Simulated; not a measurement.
The same ligand exchange along the group F, Cl, Br.

Gas-phase electronic energies from the program, PBE0-D4/def2-TZVP geometries. CCSD(T)/CBS adds triple-zeta CCSD(T) − MP2 to the extrapolated MP2 energy (def2 sets, frozen cores). DFT in def2-TZVPP. For Br, Ge outer-core shells are correlated without core-valence functions, which leaves a few kJ/mol of doubt a bond. Scalar relativity is left out up to krypton. One conformer a species, not always the lowest.

```csv
reaction,CCSD(T)/CBS(def2) (kJ/mol)
`C[CH](F)[GeH3]` + `O[SiH2]S` → `S[SiH2][O][GeH3]` + `CCF`,-69
`C[CH](Cl)[GeH3]` + `O[SiH2]S` → `S[SiH2][O][GeH3]` + `CCCl`,-58
`C[CH]([GeH3])Br` + `O[SiH2]S` → `S[SiH2][O][GeH3]` + `CCBr`,?
```

Problem. Fill in the missing values. (An estimate is asked.)

Solution. The program gave: `C[CH]([GeH3])Br` + `O[SiH2]S` → `S[SiH2][O][GeH3]` + `CCBr`: -55.0 kJ/mol.

Largest T1 diagnostic: 0.012, for `S[SiH2][O][GeH3]`.

Wall times of runs on species here: PBE0-D4/def2-TZVP vibrational analysis (6 runs), 30 s to 2 min each. They ran on 2 to 4 threads of various AMD EPYC, Arm Neoverse and Intel Xeon processors (where recorded). Some shared hosts; development build.
